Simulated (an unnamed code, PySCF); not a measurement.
Species: silicon atom, Si, net charge 0, triplet state.

Property: singlet-triplet gap (E(singlet) - E(triplet); the singlet is one closed-shell determinant, which may describe it poorly; each state is the SCF solution reached for its spin; for the singlet the Hartree-Fock reference is unstable and T1 is 0.019), in kcal/mol. Cores are frozen in MP2, double hybrids, RPA and coupled cluster. Open shells: UHF or UKS. Spin-orbit coupling is left out. No relativistic terms. CBS(X,Y): correlation extrapolated as X^-3; Hartree-Fock from the larger set. [CCSD(T)-MP2]/basis is that difference in the basis named.

```json
[
 {"level": "HF/aug-cc-pVTZ", "program": "unnamed code", "singlet-triplet gap (kcal/mol)": "38.1"},
 {"level": "HF/aug-cc-pVQZ", "program": "unnamed code", "singlet-triplet gap (kcal/mol)": "38.1"},
 {"level": "M06-2X/def2-TZVPD", "program": "PySCF", "singlet-triplet gap (kcal/mol)": "[?]"},
 {"level": "MP2/aug-cc-pV(T+d)Z", "program": "unnamed code", "singlet-triplet gap (kcal/mol)": "28.9"},
 {"level": "MP2/def2-TZVPPD", "program": "unnamed code", "singlet-triplet gap (kcal/mol)": "[?]"},
 {"level": "MP2/aug-cc-pVQZ", "program": "unnamed code", "singlet-triplet gap (kcal/mol)": "28.1"},
 {"level": "SCS-MP2/aug-cc-pVDZ", "program": "unnamed code", "singlet-triplet gap (kcal/mol)": "28.9"},
 {"level": "SCS-MP2/aug-cc-pV(T+d)Z", "program": "unnamed code", "singlet-triplet gap (kcal/mol)": "25.2"},
 {"level": "SCS-MP2/aug-cc-pV(Q+d)Z", "program": "unnamed code", "singlet-triplet gap (kcal/mol)": "24.2"},
 {"level": "CCSD/aug-cc-pVTZ", "program": "unnamed code", "singlet-triplet gap (kcal/mol)": "21.2"},
 {"level": "CCSD/CBS(aug-cc-pV(T+d)Z,aug-cc-pV(Q+d)Z)", "program": "unnamed code", "singlet-triplet gap (kcal/mol)": "20.5"},
 {"level": "CCSD(T)/aug-cc-pVDZ", "program": "unnamed code", "singlet-triplet gap (kcal/mol)": "[?]"},
 {"level": "RI-MP2/CBS(aug-cc-pV(T+d)Z,aug-cc-pV(Q+d)Z)+[CCSD(T)-MP2]/aug-cc-pV(T+d)Z", "program": "unnamed code", "singlet-triplet gap (kcal/mol)": "18.4"},
 {"level": "CCSD(T)/CBS(def2-TZVPPD,def2-QZVPPD)", "program": "unnamed code", "singlet-triplet gap (kcal/mol)": "[?]"},
 {"level": "CCSD(T)/CBS(aug-cc-pV(T+d)Z,aug-cc-pV(Q+d)Z)", "program": "unnamed code", "singlet-triplet gap (kcal/mol)": "[?]"}
]
```

Task: Some entries are withheld; supply them.

Result: 
- M06-2X/def2-TZVPD, singlet-triplet gap (kcal/mol): 23.5
- MP2/def2-TZVPPD, singlet-triplet gap (kcal/mol): 29.6
- CCSD(T)/aug-cc-pVDZ, singlet-triplet gap (kcal/mol): 23.6
- CCSD(T)/CBS(def2-TZVPPD,def2-QZVPPD), singlet-triplet gap (kcal/mol): 19.2
- CCSD(T)/CBS(aug-cc-pV(T+d)Z,aug-cc-pV(Q+d)Z), singlet-triplet gap (kcal/mol): 19.1

The unnamed code is a quantum-chemistry and plane-wave program.
